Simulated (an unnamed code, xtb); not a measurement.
One start, two levels: I3Si (intended: SMILES I[Si](I)I), bond Si2-I3 stretched by 0.9 A.

```xyz
4

I      1.3238    -1.8517     0.9822
Si     0.1633     0.3424     0.7093
I      0.8335     1.4042    -2.4393
I     -2.3204     0.1052     0.7477
```
Charge 0, spin multiplicity 2.

With GFN2-xTB in xtb the first stationary point (minimum) lies 22.2 kcal/mol below the start; the intended bonds are there; point group C3v.

Question: What does PBE0/def2-TZVP with def2 ECPs, unrestricted in the unnamed code give from the same start?

Answer: The same connectivity: the first stationary point (minimum) lies 34.3 kcal/mol below the start; the intended bonds are there; point group C3v.
Distances (Å): I1–Si2 2.445, Si2–I3 2.445, Si2–I4 2.445; angles (°): I1–Si2–I3 110.8, I1–Si2–I4 110.8, I3–Si2–I4 110.8. Spin–orbit coupling is left out, which matters for heavy atoms.
GFN2-xTB: This xTB method has no spin polarisation; the multiplicity only sets the occupations.
PBE0: <S²> = 0.76. Bonds are judged by distance (1.2 times the sum of covalent radii, 1.32 for bridging hydrogen, 1.5 where pieces are held stiffly; atoms across a flat four-ring of two O, N, S or halogen bridges, and doubly bridged s-block atoms, are not joined).
